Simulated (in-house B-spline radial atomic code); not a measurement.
A run on Tb that did not converge. Method: scalar-relativistic (X2C) LDA exchange-only, spin-polarised, spherical fractional occupations, Fermi nucleus of rms radius 5.06 fm; computed with a B-spline radial code for spherical atoms.

Command:
```bash
python run_scf.py task.json out
```
Settings (nuclear radius in fm, mass in u):
```
Z                65
configuration    [Xe] 4f9 6s2
hamiltonian      x2c
method           lda,
spin_polarised   True
nucleus          fermi
rms_radius       5.06
atomic_mass      158.92535
speed_of_light   137.035999084
```

First and last ten iterations of the last attempt (damped for 15 steps, keeping 80 % of the old Fock matrix, then DIIS):
```
 iter        energy (Eh)    residual
    1      -11649.443546    7.07e-01
    2      -11652.353406    1.29e+00
    3      -11673.048969    8.04e-01
    4      -11684.046823    4.89e-01
    5      -11689.436850    3.05e-01
    6      -11691.857945    1.98e-01
    7      -11692.862458    1.23e-01
    8      -11693.263714    7.55e-02
    9      -11693.431707    5.30e-02
   10      -11693.510990    3.93e-02
  111      -11691.804115    1.20e-01
  112      -11691.790511    1.20e-01
  113      -11691.791246    1.20e-01
  114      -11691.782415    1.21e-01
  115      -11691.782701    1.21e-01
  116      -11691.795504    1.20e-01
  117      -11691.776075    1.21e-01
  118      -11691.793525    1.20e-01
  119      -11691.959579    1.12e-01
  120      -11693.529948    3.51e-02
 not converged after 120 iterations
```

The smallest residual met was 3.7e-05; the threshold is about 6e-07. No energy from this run should be used.Radii and densities under X2C are those of the two-component orbitals, without the picture-change correction, which makes inner s shells of heavy atoms about 5 % too small.

A run of the calculation behind this lasted 2.8 s of wall time on one thread (processor not recorded).
